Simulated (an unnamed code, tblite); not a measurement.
Cost and result up the ladder for MgMe(SeMe) (C2H6MgSe) (10 atoms). Total charge 0; singlet. Geometry: PBE0-D4/def2-SVP.

Cartesian coordinates in Å:
```
Mg -0.359 -0.450 -0.785
C -0.046 0.527 -2.604
H 1.003 0.447 -2.938
H -0.287 1.601 -2.540
H -0.674 0.101 -3.405
Se -0.732 -1.604 1.335
C 0.153 -0.324 2.545
H 1.212 -0.191 2.292
H 0.089 -0.754 3.553
H -0.359 0.647 2.548
```

The unnamed code on 4 threads of Arm Neoverse V2 on a shared host; xTB runs through tblite on one thread. Times are rough, summed over both states, and most runs start from the orbitals of an earlier one. PBE0-D4/def2-TZVP serves as the yardstick here, not as an exact answer. The other state is a doublet.

The xTB rows come from tblite. HOMO above LUMO, or a gap near zero within one spin, warns that the state may not be the lowest or that an electron is smeared out.

Raw xTB energies of ions are shifted by several eV.

| level | functions | wall time |
| --- | --- | --- |
| GFN1-xTB | 33 | - |
| GFN2-xTB | 32 | - |
| PBE-D4/def2-TZVP (with forces) | 178 | 4.6 s |
| PBE0-D4/def2-TZVP | 178 | 11 s |
| r2SCAN-D4/def2-TZVP | 178 | 11 s |

(1) Estimate what each level gives for the vertical IE (eV).

## Answers

(1) 
```csv
level,vertical IE (eV),difference from PBE0-D4/def2-TZVP (eV),remarks
GFN1-xTB,13.18,4.97,–
GFN2-xTB,12.06,3.85,–
PBE-D4/def2-TZVP (with forces),8.03,-0.18,gap within one spin near zero (+1 doublet)
PBE0-D4/def2-TZVP,8.21,0.00,–
r2SCAN-D4/def2-TZVP,8.12,-0.09,gap within one spin near zero (+1 doublet)
```
